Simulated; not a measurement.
Values are calculated unless marked as measured or tabulated.
All-electron atom: Xe+ in [Ar] 3d10 4s2 4p5 4d10 5s2 5p6 (not the ground configuration).

Level of theory: scalar-relativistic Kohn-Sham, BLYP, spin-polarised, spherical densities, finite nucleus; open shells are filled with parallel spins first (spin-orbit coupling, left out, can overturn this in heavy ions); Fermi nuclear charge, rms radius 4.7859 fm (a radial shooting solver on a logarithmic mesh with Libxc functionals).

Energy parts (eV):
part                       energy
total                 -202512.894
kinetic                212962.082
electron-nucleus      -489167.077
Hartree                 78761.973
exchange-correlation    -5069.871

Orbitals (lengths in bohr, moments of r in powers of bohr; <r^-3> diverges for s and p1/2; r(90%) holds 90 % of the orbital's charge):
orbital  occ.  eigenvalue (eV)      <r^4>  <r^-3>   <1/r>  r(90%)
1s up       1        -34399.73  2.434e-06       -   58.11  0.0480
1s down     1        -34399.36  2.434e-06       -   58.11  0.0480
2s up       1        -5372.788  0.0004120       -   13.33   0.177
2s down     1        -5372.568  0.0004120       -   13.33   0.177
2p up       3        -4824.101  0.0002984    6173   12.73   0.163
2p down     3        -4823.760  0.0002984    6172   12.73   0.163
3s up       1        -1116.094    0.01747       -   4.792   0.450
3s down     1        -1115.764    0.01746       -   4.792   0.450
3p up       3        -938.8541    0.01831    1192   4.554   0.456
3p down     3        -938.4792    0.01830    1192   4.553   0.456
3d up       5        -675.8174    0.01580   164.2   4.313   0.440
3d down     5        -675.4403    0.01577   164.2   4.313   0.440
4s up       1        -217.0890     0.4780       -   1.967    1.02
4s down     1        -215.7053     0.4802       -   1.966    1.03
4p up       3        -160.4526     0.6413   244.0   1.810    1.10
4p down     2        -159.1313     0.6461   243.4   1.808    1.11
4d up       5         -77.5581      1.211   26.57   1.546    1.29
4d down     5         -76.4252      1.232   26.41   1.542    1.30
5s up       1         -31.2077      18.48       -  0.7458    2.55
5s down     1         -31.0578      18.67       -  0.7437    2.56
5p up       3         -18.3055      40.22   30.22  0.6186    3.11
5p down     3         -18.2129      40.70   30.06  0.6168    3.12

The highest occupied level is 5p down at -18.213 eV. The spin density at the nucleus is 0.569 e/bohr^3 (1s -1.606, 2s 0.361, 3s 0.614, 4s 0.603, 5s 0.596). The electron density at the nucleus is 2.808e+05 e/bohr^3 (large components only). The density falls to 0.001 e/bohr^3 at r = 4.09 bohr. Spin moment in Bohr magnetons: 1. Summed over all electrons, <r^2> = 52.23 bohr^2, which gives a Langevin (diamagnetic) susceptibility term of -41.4 x 10^-6 cm^3/mol.

The calculation behind this took 0.3 s on one thread (processor not recorded).
